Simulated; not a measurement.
Polarisabilities and homonuclear dispersion coefficients (atomic units). Calculated with a radial shooting solver on a logarithmic mesh with Libxc functionals: scalar-relativistic Kohn-Sham, LB94 model potential, spin-polarised, spherical densities, finite nucleus; open shells are filled with parallel spins first (spin-orbit coupling, left out, can overturn this in heavy ions); Fermi nuclear charge, rms radius of each element as measured or else 0.836 A^(1/3) + 0.57 fm. Response by self-consistent Sternheimer equations with the Hartree and adiabatic LDA kernel, the relativistic mass of each level held fixed and spin-orbit coupling left out. For heavy and open-shell atoms this level of theory can miss by tens of per cent. "Uncoupled" leaves out the induced potential. Quadrupole and octupole values are given only where no p, d or f shell is open.

species      configuration  alpha1 (bohr^3)  alpha1, uncoupled  alpha2 (bohr^5)  alpha3 (bohr^7)     C6     C8  recommended alpha1
I        [Kr] 4d10 5s2 5p5            31.32              51.05                -                -  332.5      -        32.9 +/- 1.3
Tl+                   [Hg]            17.16              34.43            71.43            691.8  134.7   3097                   -
P2+           [Ne] 3s2 3p1            8.864              14.89                -                -  31.23      -                   -
Mg+               [Ne] 3s1            27.13              31.49            137.9             1351  104.9   3427                   -
C             [He] 2s2 2p2            11.91              16.48                -                -  46.15      -        11.3 +/- 0.4
Ca2+                  [Ar]            3.392              5.338            7.574            35.48  11.34  145.4                   -
Cd           [Kr] 4d10 5s2            34.19              65.85            249.0             3431  279.0  11240            46 +/- 2
Ge2+         [Ar] 3d10 4s2            8.855              15.28            24.13            123.1  32.40  542.9                   -
U2+               [Rn] 5f4            21.46              69.14                -                -      -      -                   -

Recommended values: Schwerdtfeger and Nagle, table of static dipole polarisabilities (2023 update), measured or computed.

Timing: 9 timed runs behind this needed 0.21 to 1.9 s of wall time each (median 0.65 s), on one thread (processor not recorded).
